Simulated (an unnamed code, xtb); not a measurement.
One start, two levels: C2H12Si3 (intended: SMILES C[SiH2]C([SiH3])[SiH3]), bond C3-Si4 stretched by 0.5 A.

```xyz
17

C      0.9311     1.2988    -2.0704
Si    -0.2970     1.1007    -0.6773
C     -0.2238    -0.6356     0.0137
Si    -1.9610    -0.9243     1.5961
Si     1.4247    -0.9293     0.8443
H      0.7369     0.5295    -2.8456
H      0.8222     2.3088    -2.5157
H      1.9620     1.1791    -1.6795
H     -1.6475     1.3532    -1.2012
H     -0.0017     2.0734     0.3854
H     -0.3564    -1.3657    -0.8108
H     -3.2601    -0.7053     0.9430
H     -1.9116    -2.2919     2.1341
H     -1.7952     0.0406     2.6935
H      1.4444    -2.2786     1.4282
H      2.5061    -0.8203    -0.1453
H      1.6269     0.0668     1.9073
```
Charge 0, spin multiplicity 1.

With GFN2-xTB in xtb the first stationary point (minimum) lies 23.8 kcal/mol below the start; the intended bonds are there; point group C1.

### Question
What does PBE0/def2-TZVP, restricted as run in the unnamed code give from the same start?

### Answer
The same connectivity: the first stationary point (minimum) lies 27.4 kcal/mol below the start; the intended bonds are there; point group C1.
Bond lengths (Å): C1–Si2 1.870, C1–H6 1.093, C1–H7 1.093, C1–H8 1.092, Si2–C3 1.880, Si2–H9 1.492, Si2–H10 1.491, C3–Si4 1.874, C3–Si5 1.873, C3–H11 1.098, Si4–H12 1.487, Si4–H13 1.490, Si4–H14 1.488, Si5–H15 1.488 (the first ones only); angles (°): Si2–C1–H6 110.9, Si2–C1–H7 110.5, Si2–C1–H8 111.1, H6–C1–H7 107.9, H6–C1–H8 108.2, H7–C1–H8 108.1, C1–Si2–C3 112.0, C1–Si2–H9 109.5, C1–Si2–H10 110.2, C3–Si2–H9 109.6, C3–Si2–H10 108.2, H9–Si2–H10 107.3, Si2–C3–Si4 110.8, Si2–C3–Si5 111.8 (the first ones only). PBE0: Another start of this set ends 1.91 kcal/mol lower at this level (C[SiH2][Si@H](C)[SiH3]; C1). Bonds are judged by distance (1.2 times the sum of covalent radii, 1.32 for bridging hydrogen, 1.5 where pieces are held stiffly; atoms across a flat four-ring of two O, N, S or halogen bridges, and doubly bridged s-block atoms, are not joined).
